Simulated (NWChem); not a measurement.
BAsH$_{6}$; SMILES of its parts B.[AsH3]

```xyz
8

B      0.0000     0.0000    -1.6954
H      0.8854     0.7938    -1.9632
H      0.2448    -1.1637    -1.9632
H     -1.1302     0.3699    -1.9632
As     0.0000     0.0000     0.3554
H      1.2564    -0.4157     1.0829
H     -0.9882    -0.8803     1.0829
H     -0.2682     1.2960     1.0829
```
Atoms are numbered in this order, from 1.

All runs: NWChem. Pople sets run with spherical d functions. Geometry: optimised at PBE0/def2-SVP. Vzz is the largest principal value of the second derivative of the potential at the nucleus (NWChem prints the opposite sign); η is the asymmetry. Non-relativistic.

For level PBE/6-31G*:

```
Property         Value
--------------  ------
Vzz B1 (a.u.)    0.252
Vzz As5 (a.u.)  -1.479
```

Q: How do the values read with level PBE/def2-TZVP instead?

A: 
| Quantity | Value |
|---|---|
| Vzz B1 (a.u.) | 0.266 |
| Vzz As5 (a.u.) | -1.688 |
